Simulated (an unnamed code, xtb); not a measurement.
## Relative energy of two isomers of C5H5F2NS

We compare X, `N#C[C@@H]1SCCC1(F)F`, a singlet, with Y, `FC(F)Cc1ccns1`, a singlet. Both are isolated molecules in the gas phase, relaxed with r2SCAN-D4/def2-SVP; the shapes shown needn't be the lowest conformers.

X (Å):

```xyz
14

C    -0.1435    1.4279   -0.2682
C    -0.0611    0.2612    0.5981
C     1.5088   -1.7875   -0.1944
C     0.2203   -1.6234   -0.9841
C    -0.7582   -0.9695   -0.0326
F    -1.0681   -1.8309    0.9764
F    -1.9179   -0.6184   -0.6311
N    -0.1992    2.3606   -0.9606
S     1.6888   -0.2701    0.8537
H    -0.5370    0.4765    1.5689
H     1.4568   -2.6630    0.4699
H     2.3962   -1.8744   -0.8364
H     0.3543   -0.9528   -1.8477
H    -0.1867   -2.5832   -1.3382
```

Y (Å):

```xyz
14

C    -1.0811   -0.1987   -1.4296
C    -0.2598    0.6534   -0.4814
C    -0.0713    0.0130    0.8574
C    -1.0258   -0.3966    1.7696
C    -0.4080   -0.9803    2.9089
F    -1.1588    0.4233   -2.6350
F    -2.3511   -0.3274   -0.9532
N     0.9125   -1.0388    2.9171
S     1.4819   -0.3719    1.5033
H    -0.6664   -1.2123   -1.5795
H    -0.7867    1.6189   -0.3866
H     0.7078    0.8569   -0.9660
H    -2.1008   -0.2847    1.6216
H    -0.9470   -1.3811    3.7744
```

Which of the two would you expect CCSD(T)/def2-SVP + ΔMP2/def2-TZVPP electronic energies to favour?

Not settled: CCSD(T)/def2-SVP + ΔMP2/def2-TZVPP gives E(Y) − E(X) = −1.17 kcal/mol, but this leans on the basis-set step: CCSD(T) alone gives +5.27 kcal/mol.

How the difference moves with the method:

| level | geometry | E(Y) − E(X) (kcal/mol) | departure from the last row (kcal/mol) | job, with rough time for the two |
| --- | --- | --- | --- | --- |
| GFN2-xTB | GFN2-xTB | −15.93 | −14.76 | optimisation |
| HF/STO-3G | GFN2-xTB | +25.84 | +27.02 | single point, 0.44 s |
| r2SCAN-D4/def2-SVP//GFN2-xTB | GFN2-xTB | −4.08 | −2.91 | single point, 4.2 s |
| r2SCAN-D4/def2-SVP | r2SCAN-D4/def2-SVP | −4.45 | −3.28 | optimisation, 63 s |
| HF/def2-SVP | r2SCAN-D4/def2-SVP | +8.35 | +9.52 | part of the CCSD(T) run |
| MP2/def2-SVP | r2SCAN-D4/def2-SVP | +3.63 | +4.80 | part of the CCSD(T) run |
| CCSD(T)/def2-SVP | r2SCAN-D4/def2-SVP | +5.27 | +6.45 | single point |
| CCSD(T)/def2-SVP + ΔMP2/def2-TZVPP | r2SCAN-D4/def2-SVP | −1.17 |  | single point, 2.2 min |

As drawn, Y has 2 C∷C, 1 C∷N, 1 N∷S, 1 C∷S in place of 1 C≡N, 2 C–C, 2 C–S (∷ is an aromatic bond). Structure X has a 5-membered ring, Y a 5-membered ring (with an aromatic ring).

HF/STO-3G, HF/def2-SVP, MP2/def2-SVP, CCSD(T)/def2-SVP put the two in the other order. The largest departure from CCSD(T)/def2-SVP + ΔMP2/def2-TZVPP is that of HF/STO-3G, 27.02 kcal/mol. The last row adds to CCSD(T) the change of the MP2 difference between the two basis sets, here −6.45 kcal/mol, a large step that makes the value less sure.

With thermal terms from frequencies at re-optimised GFN2-xTB minima (ideal gas, soft modes damped towards free rotors, one conformer each, 298.15 K, 1 atm): the zero-point term adds +0.27 kcal/mol; ΔH is −1.03 and ΔG −1.27 kcal/mol.

The correlated steps freeze 13 core orbitals. Mirror images aren't counted in ΔG. Codes used: unnamed code, xtb 6.7.1; the last row on 4 threads of Arm Neoverse V2 on a shared host.

Wall-clock times with 14 atoms in the input: unnamed code (10 runs), 0.22 to 56 s each. They ran on 4 threads of Arm Neoverse V2. Each time covers all that its run computed. The machines were shared with other jobs. The unnamed code was a development build.
